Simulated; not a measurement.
Results of a calculation; reference values are marked as such.
Removal energies from the moscovium ion Mc11+, [Rn] 5f14 6d4, by Delta-SCF beside the eigenvalue of the level emptied. Level of theory: scalar-relativistic Kohn-Sham, r2SCAN, spin-polarised, spherical densities, finite nucleus; meta-GGA in the generalised Kohn-Sham scheme; Fermi nuclear charge, rms radius of each element as measured or else 0.836 A^(1/3) + 0.57 fm (a radial shooting solver on a logarithmic mesh with Libxc functionals). Open shells are filled with parallel spins first.

\begin{tabular}{lrrr}
removed from & final configuration & Delta-SCF (eV) & -eigenvalue (eV) \\ \hline
6d & [Rn] 5f14 6d3 & 181.61 & 173.08 \\
6p & [Hg] 5f14 6p5 6d4 & 252.58 & 243.07 \\
5f & [Rn] 5f13 6d4 & 291.97 & 277.82 \\
6s & [Xe] 4f14 5d10 5f14 6s1 6p6 6d4 & 351.03 & 340.03 \\
\end{tabular}

Cost: 5 timed runs behind this needed 0.23 to 0.25 s of wall time each (median 0.23 s), on one thread (processor not recorded).
